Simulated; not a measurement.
# Redistribution: C3H5F3O + C4H7F → C2H2F4O + C5H10

Species: C3H5F3O `CCOC(F)(F)F`, singlet; C4H7F `C/C=C(/C)F`, singlet; C2H2F4O `FCOC(F)(F)F`, singlet; C5H10 `CC=C(C)C`, singlet. The partners trade CH3 for F; both sit on C, so the bond types are kept.

Shapes, held fixed at every level: PBE0-D4/def2-TZVP. Flexible molecules stand in one conformer, not always the lowest. Programs: an electronic-structure code. The zero-point and thermal change to 298 K, harmonic and unscaled (PBE0-D4/def2-TZVP), is +0.4 kJ/mol.

```tsv
level	kind	ΔH(298 K) (kJ/mol)	less CCSD(T)/CBS estimate
HF/def2-SVP	Hartree–Fock	+17.0	+4.3
BHLYP-D4/def2-TZVPP	global hybrid	+14.6	+1.9
MP2/def2-SVP	perturbation theory	+10.3	-2.4
MP2/def2-TZVPP	perturbation theory	+7.5	-5.2
CCSD(T)/def2-SVP	coupled cluster or CI	+12.3	-0.4
CCSD(T)/def2-TZVPP	coupled cluster or CI	+10.4	-2.3
CCSD/def2-TZVPP	coupled cluster or CI	+11.6	-1.1
CCSD(T)/CBS estimate	coupled cluster or CI	+12.7	0.0
```

The highest level, CCSD(T)/CBS estimate, gives ΔH(298 K) = +12.7 kJ/mol; the levels span +7.5 to +17.0. The column of differences is taken from that level and isn't an error. No measured value is set beside it here. The CBS estimate extrapolates MP2 from def2-TZVPP and def2-QZVPP and adds CCSD(T) − MP2 in the triple-zeta set, cores frozen.

Time and hardware: 16 of the runs behind this (inputs of 9 to 15 atoms) needed 1.2 s to 13 min of wall time each (median 9.5 s), on 2 to 4 threads of Arm Neoverse V1 or Intel Xeon 6975P-C (where recorded), plus one NVIDIA H100 GPU for 4 of the runs. Some hosts and some GPUs were shared, and the program was a development build.
